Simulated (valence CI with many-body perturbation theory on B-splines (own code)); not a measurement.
# Mc⁹⁹⁺: key properties

Method: relativistic CI+MBPT: six valence electrons over a frozen Dirac-Fock core [Ne], a basis of 9 s, 9 p, 8 d, 6 f, 3 g, 1 h functions for each j, with the one-electron correlation potential Σ1, the two-electron term Σ2, the three-electron term Σ3, Breit, model QED; selected CI, second order for the rest, scaled by the run's own slope (own B-spline code, finite nucleus).

No measured spectrum was set against this ion. As an estimate, large intervals hold to a few tenths of a per cent, small ones and those within an open d or f shell to about a per cent. Among the levels kept, up to 1800 cm⁻¹ of a level comes from second order outside the variational space, and about a tenth of that is noise between levels of different J, which matters for small intervals. The start configuration was taken from a lighter ion of the sequence.

Levels are named by their leading jj configuration (3d3/2^4 stands for four electrons in 3d with j = 3/2), which in mixed levels can hold well under half, so a name can repeat and another be missing.

Rates and lifetimes use the calculated energies. Strong lines usually hold to 10 to 20 %, long lifetimes can be off by a factor of two.

(1) What is the ground level?

(2) What is the ionisation energy?

(3) Where does the other parity begin?

(4) What are the static dipole polarisabilities of the lowest levels?

(5) How well does LS coupling describe the low levels?

(6) Among levels below 4393.1 eV, which E1 lines absorb most strongly from the ground level?

(7) Name the longest-lived excited levels whose lifetime is computed, and their main decay.

Results:

(1) (3s^2 3p1/2^2 3p3/2^2) J=2, composition 67 % 3s2 3p4 3P + 33 % 3s2 3p4 1D, g = 1.300.

(2) 16930 eV.

(3) At (3s^2 3p1/2^2 3p3/2 3d3/2) J=2, 421.1 eV.

(4) (3s^2 3p1/2^2 3p3/2^2) J=2 0.000312; (3s^2 3p1/2^2 3p3/2^2) J=0 0.000311 bohr³, of which the core gives 5.50e-06.

(5) Among the lowest 20 levels the leading LS term, summed over configurations, holds 45 % on average. For single configurations the figures are 45 % in LS and 100 % in jj coupling. Terms mix most in the J = 2 level at 1502.8 eV, where the leading one holds 23 %.

(6) to (3s^2 3p1/2 3p3/2^2 3d3/2) J=2 at 0.3138 nm, f = 0.518; to (3s^2 3p1/2 3p3/2^2 3d3/2) J=3 at 0.3153 nm, f = 0.455; to (3s^2 3p1/2 3p3/2^2 3d3/2) J=1 at 0.3127 nm, f = 0.238.

(7) (3s^2 3p1/2^2 3p3/2 3d3/2) J=0 at 438.9 eV lives 36.1 ms, mostly by M1 to (3s^2 3p1/2^2 3p3/2 3d3/2) J=1; (3s^2 3p1/2^2 3p3/2^2) J=0 at 35.6 eV lives 28.9 ms, mostly by E2 to (3s^2 3p1/2^2 3p3/2^2) J=2; (3s^2 3p1/2^2 3p3/2 3d5/2) J=4 at 1032.8 eV lives 842 ps, mostly by M1 to (3s^2 3p1/2^2 3p3/2 3d3/2) J=3.

Run time: the run behind this took 5.7 min of wall time on one thread of Intel Xeon at 2.3 GHz. The host was shared, so the time is rough.
